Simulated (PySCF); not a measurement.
Structure from NMR data

An unknown has the formula C₅H₇FSi₂. Its calculated NMR data are:

1H NMR (600 MHz, computed): δ 5.15 (m, 2H), 4.79 (s, 2H), 2.10 (s, 3H).

13C{1H} NMR (computed): δ 117.1, 115.0, 114.0, 78.1, 6.2.

- geometry from GFN2-xTB
- shielding tensors at PBE0/pcSseg-1 (GIAO)
- code: PySCF 2.14.0 with density-fitted response routines
- one computed conformer, in vacuum, relativity neglected, equivalent nuclei averaged

References, each an isolated molecule treated in the same way: 1H (σref 31.72) and 13C (σref 186.93) vs TMS.

Problem. Choose the structure that fits.
A. FCC#C[SiH2]C#C[SiH3]
B. CC#C[SiH2]C#C[SiH2]F
C. C#C[SiH2][SiH2]C#CCF

Solution. B. 

- The formula gives 4 degrees of unsaturation (no ring in the answer).
- 5 carbon signals for 5 carbons: no two carbons are equivalent.
- Carbon types of the structure: 4 × C, 1 × CH3, leaving 4 H on heteroatoms.
- δC 117.1, 115.0, 114.0, 78.1: alkyne carbon.
- δC 6.2: propargylic methyl carbon; aliphatic region, no heteroatom directly attached.
- δH 5.15: hydrogen on a silicon bonded to C, F.
- δH 4.79: hydrogen on a silicon bonded to 2 C.
- δH 2.10: hydrogen on a propargylic methyl carbon.

The others: C#C[SiH2][SiH2]C#CCF would give 4 signals for carbon-bound and other non-exchanging H, not 3; FCC#C[SiH2]C#C[SiH3] has carbons computed at 114.5, 113.8, 109.8, 92.9, 74.0, with a different DEPT pattern.

Splittings by 19F in the carbon and heteronuclear signals aren't shown, as no couplings were computed. Shifts are as computed. Against solution values, carbons near 30 ppm lie about +3 ppm off and those near 130 ppm about +5 ppm. Of 1309 compounds with measured shifts, 239 miss one by over three times the rms of a fit or turn the order of signals round; such compounds aren't used in these exercises. No couplings were computed; multiplicities are counted from neighbouring protons, with m where these are inequivalent, close in shift, in a saturated or five-membered ring or joined by F or P, and br s for small geminal =CH2 splittings.

Timing: 3 timed runs behind this (PBE0/pcSseg-1 NMR shielding; inputs of 15 atoms) needed 29 to 50 s of wall time each, on one thread of Arm Neoverse N1 or Arm Neoverse V2. The hosts were shared, so the times are rough.
